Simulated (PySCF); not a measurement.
Several species in one continuum solvent.

All values: CAM-B3LYP/def2-SVPD (PySCF, non-relativistic), each on one gas-phase PBE0-D3(BJ)/def2-SVP geometry that isn't relaxed in the solvent. The solvent is an IEF-PCM continuum (cavity from Bondi-type radii × 1.2). Only the electrostatic response of the medium enters.

Question: Order them by E(solvent) − E(gas) in acetone (ε = 20.49), most negative first (kcal/mol).
A. `[CH2:1]=[CH:2][CH2:3][C:4]([F:5])([F:6])[F:7]` with C1–C2–C3–C4 128°
B. `c1c(ccc(B)c1)F`
C. `[CH3:1][CH:2]([CH3:3])[SiH2:4][SiH:5]([NH2:6])[NH2:7]` with C1–C2–Si4–Si5 -50°, C2–Si4–Si5–N6 -162°, Si4–Si5–N6–H -95° and 52°, Si4–Si5–N7–H 27° and 178°

Answer: C (-5.0), A (-3.3), B (-2.3).

```tsv
SMILES	charge	ΔE (kcal/mol)	polarisation term (kcal/mol)	HOMO shift (eV)	dipole gas (D)	dipole solvent (D)	atoms	lowest singlet, gas (eV)	lowest singlet, solvent (eV)
CC(C)[SiH2][SiH](N)N	0	-5.0	-5.6	+0.04	0.73	1.05	21	5.94	5.99
C=CCC(F)(F)F	0	-3.3	-3.7	+0.25	2.34	2.77	12	7.54	7.39
Bc1ccc(F)cc1	0	-2.3	-2.6	+0.09	0.21	0.31	14	4.96	4.90
```

The polarisation term is half the interaction of the solute with the induced surface charges. Singlets are vertical TDDFT energies (frozen core, non-equilibrium response), the lowest in each medium.

Time and hardware: 6 timed runs behind this (TDDFT CAM-B3LYP/def2-SVPD; inputs of 12 to 21 atoms) needed 26 s to 2.5 min of wall time each (median 57 s), on one thread of Arm Neoverse V1 or Arm Neoverse V2 (where recorded). Some hosts were shared, so the times are rough.
